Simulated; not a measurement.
Molecular dynamics of C3H8F2OSi

input.yaml

```yaml
crystal:
  periodic: [false, false, false]
  atoms:
    - { symbol: C, position_ang: [-0.264551, -1.635874, 0.001811] }
    - { symbol: C, position_ang: [-0.212976, -0.102937, -0.222143] }
    - { symbol: C, position_ang: [0.596985, 0.338217, -1.499438] }
    - { symbol: F, position_ang: [-1.597768, 0.233225, -0.523379] }
    - { symbol: Si, position_ang: [0.253893, 0.937537, 1.392564] }
    - { symbol: O, position_ang: [-1.227929, 1.73841, 1.440306] }
    - { symbol: F, position_ang: [1.504349, 1.993597, 1.28981] }
    - { symbol: H, position_ang: [-0.485191, -2.161306, -0.94842] }
    - { symbol: H, position_ang: [0.733797, -1.977146, 0.341655] }
    - { symbol: H, position_ang: [-0.977553, -1.881569, 0.843105] }
    - { symbol: H, position_ang: [0.439296, 1.422557, -1.6444] }
    - { symbol: H, position_ang: [0.271467, -0.218608, -2.393437] }
    - { symbol: H, position_ang: [1.669174, 0.191211, -1.359077] }
    - { symbol: H, position_ang: [0.509328, 0.009754, 2.469887] }
    - { symbol: H, position_ang: [-1.679914, 1.378345, 0.597588] }
basis:
  gaussian: { orbitals: STO-3G }
hamiltonian:
  xc: b3lyp
  dispersion: d4
md:
  timestep: 0.5
  n_steps: 250
  ensemble: nvt_langevin
  temperature: 500.0
  initial_velocities: maxwell_boltzmann
  seed: 254461
  friction: 0.01
  masses: [{ species: H, mass: 10.0 }]
```

Run as:

```bash
$ dft run input.yaml --threads 1 --pin off --max-ram 2048MiB --backend cpu --events-out ev --progress --plain --runs-dir out
```

It goes on from the last frame of an earlier run, with new velocities.

Output, in part (one step line in 9, the closing report, with atoms numbered from 0):

```
md step     0: t =     0.00 fs  T =   466.7 K  F+E_penalty+E_count = -18363.70047840 eV  E_kin = 0.904820 eV  (24 SCF iters)
md step     9: t =     4.50 fs  T =   382.1 K  F+E_penalty+E_count = -18363.45614282 eV  E_kin = 0.740807 eV  (21 SCF iters)
md step    18: t =     9.00 fs  T =   315.7 K  F+E_penalty+E_count = -18363.32016317 eV  E_kin = 0.612090 eV  (22 SCF iters)
md step    27: t =    13.50 fs  T =   356.2 K  F+E_penalty+E_count = -18363.46893620 eV  E_kin = 0.690591 eV  (22 SCF iters)
md step    36: t =    18.00 fs  T =   253.0 K  F+E_penalty+E_count = -18363.27523019 eV  E_kin = 0.490564 eV  (21 SCF iters)
md step    45: t =    22.50 fs  T =   202.9 K  F+E_penalty+E_count = -18363.25392238 eV  E_kin = 0.393445 eV  (22 SCF iters)
md step    54: t =    27.00 fs  T =   287.4 K  F+E_penalty+E_count = -18363.36681287 eV  E_kin = 0.557251 eV  (27 SCF iters)
md step    63: t =    31.50 fs  T =   311.9 K  F+E_penalty+E_count = -18363.39809133 eV  E_kin = 0.604713 eV  (25 SCF iters)
md step    72: t =    36.00 fs  T =   316.8 K  F+E_penalty+E_count = -18363.47762485 eV  E_kin = 0.614177 eV  (20 SCF iters)
md step    81: t =    40.50 fs  T =   406.3 K  F+E_penalty+E_count = -18363.60995420 eV  E_kin = 0.787816 eV  (26 SCF iters)
md step    90: t =    45.00 fs  T =   289.9 K  F+E_penalty+E_count = -18363.41287993 eV  E_kin = 0.562087 eV  (20 SCF iters)
md step    99: t =    49.50 fs  T =   271.4 K  F+E_penalty+E_count = -18363.37866595 eV  E_kin = 0.526182 eV  (20 SCF iters)
md step   108: t =    54.00 fs  T =   350.7 K  F+E_penalty+E_count = -18363.44813203 eV  E_kin = 0.679969 eV  (27 SCF iters)
md step   117: t =    58.50 fs  T =   347.9 K  F+E_penalty+E_count = -18363.34559577 eV  E_kin = 0.674467 eV  (27 SCF iters)
md step   126: t =    63.00 fs  T =   354.9 K  F+E_penalty+E_count = -18363.34485092 eV  E_kin = 0.688067 eV  (25 SCF iters)
md step   135: t =    67.50 fs  T =   332.0 K  F+E_penalty+E_count = -18363.24476575 eV  E_kin = 0.643798 eV  (26 SCF iters)
md step   144: t =    72.00 fs  T =   324.4 K  F+E_penalty+E_count = -18363.30441672 eV  E_kin = 0.628960 eV  (20 SCF iters)
md step   153: t =    76.50 fs  T =   346.0 K  F+E_penalty+E_count = -18363.29380772 eV  E_kin = 0.670857 eV  (26 SCF iters)
md step   162: t =    81.00 fs  T =   428.2 K  F+E_penalty+E_count = -18363.36418466 eV  E_kin = 0.830238 eV  (25 SCF iters)
md step   171: t =    85.50 fs  T =   492.5 K  F+E_penalty+E_count = -18363.51639342 eV  E_kin = 0.954864 eV  (26 SCF iters)
md step   180: t =    90.00 fs  T =   477.2 K  F+E_penalty+E_count = -18363.42677168 eV  E_kin = 0.925204 eV  (26 SCF iters)
md step   189: t =    94.50 fs  T =   498.9 K  F+E_penalty+E_count = -18363.39650347 eV  E_kin = 0.967357 eV  (20 SCF iters)
md step   198: t =    99.00 fs  T =   503.2 K  F+E_penalty+E_count = -18363.33309646 eV  E_kin = 0.975581 eV  (20 SCF iters)
md step   207: t =   103.50 fs  T =   345.9 K  F+E_penalty+E_count = -18363.09718587 eV  E_kin = 0.670580 eV  (20 SCF iters)
md step   216: t =   108.00 fs  T =   235.8 K  F+E_penalty+E_count = -18362.91728000 eV  E_kin = 0.457097 eV  (21 SCF iters)
md step   225: t =   112.50 fs  T =   334.0 K  F+E_penalty+E_count = -18363.11063291 eV  E_kin = 0.647585 eV  (27 SCF iters)
md step   234: t =   117.00 fs  T =   375.6 K  F+E_penalty+E_count = -18363.16597037 eV  E_kin = 0.728211 eV  (26 SCF iters)
md step   243: t =   121.50 fs  T =   507.4 K  F+E_penalty+E_count = -18363.26937614 eV  E_kin = 0.983737 eV  (26 SCF iters)
md step   250: t =   125.00 fs  T =   566.3 K  F+E_penalty+E_count = -18363.29961307 eV  E_kin = 1.097983 eV  (23 SCF iters)
Total energy: -18363.29982211 eV, -674.8388213709 hartree
Atom 0 at    -0.271297    -1.643350     0.241371 Å, force     0.927580     1.145257     1.299882 eV/Å
Atom 1 at    -0.174813    -0.047009    -0.097543 Å, force     0.336163    -0.534480     2.543721 eV/Å
Atom 2 at     0.827017     0.071954    -1.285553 Å, force    -1.779335     0.675870     0.093444 eV/Å
Atom 3 at    -1.442306     0.563090    -0.349894 Å, force    -0.274238    -0.320607    -0.709993 eV/Å
Atom 4 at     0.257978     0.955356     1.595711 Å, force     2.381500    -1.611477    -1.670083 eV/Å
Atom 5 at    -1.032897     1.981242     1.805633 Å, force     0.547120     0.783518     2.640770 eV/Å
Atom 6 at     1.641909     1.846283     1.360538 Å, force    -0.688642    -0.296695     0.287422 eV/Å
Atom 7 at    -0.577112    -2.217196    -0.624854 Å, force    -0.459001    -0.393396    -0.507962 eV/Å
Atom 8 at     0.745482    -2.019027     0.556863 Å, force    -0.728992     0.574435    -0.537370 eV/Å
Atom 9 at    -0.911221    -1.853066     1.126808 Å, force    -0.192094     0.168256    -0.637544 eV/Å
Atom 10 at     0.917450     1.085156    -1.634247 Å, force     0.374202     1.202748     0.021958 eV/Å
Atom 11 at     0.404677    -0.451843    -2.129649 Å, force     0.085182    -0.936177    -0.697040 eV/Å
Atom 12 at     1.778391    -0.308122    -0.985149 Å, force     1.195104    -0.570142     0.110949 eV/Å
Atom 13 at     0.571142    -0.094427     2.582631 Å, force    -0.399520     0.718462     0.175912 eV/Å
Atom 14 at    -1.525298     1.893642     0.965279 Å, force    -1.325030    -0.605573    -2.414064 eV/Å
Dipole moment:     0.033798    -0.237004    -0.117911 e Å
```

The run went to its last step. The mean temperature of the second half is 20 % below the set value. A run of 0.12 ps of so small a system gives no equilibrium averages. Limits of this set-up: minimal basis.

The same pairs are bonded in the first frame and the last. Pairs count as bonded within 1.25 times the sum of covalent radii (0.12 Å more for H–H).

Last frame:

```xyz
15
Properties=species:S:1:pos:R:3
C -0.271 -1.643 0.241
C -0.175 -0.047 -0.098
C 0.827 0.072 -1.286
F -1.442 0.563 -0.350
Si 0.258 0.955 1.596
O -1.033 1.981 1.806
F 1.642 1.846 1.361
H -0.577 -2.217 -0.625
H 0.746 -2.019 0.557
H -0.911 -1.853 1.127
H 0.917 1.085 -1.634
H 0.405 -0.452 -2.130
H 1.778 -0.308 -0.985
H 0.571 -0.094 2.583
H -1.525 1.894 0.965
```

Time of the run: 17 min on 1 thread of Arm Neoverse V1, with other jobs on the host, peak memory 0.13 GiB.
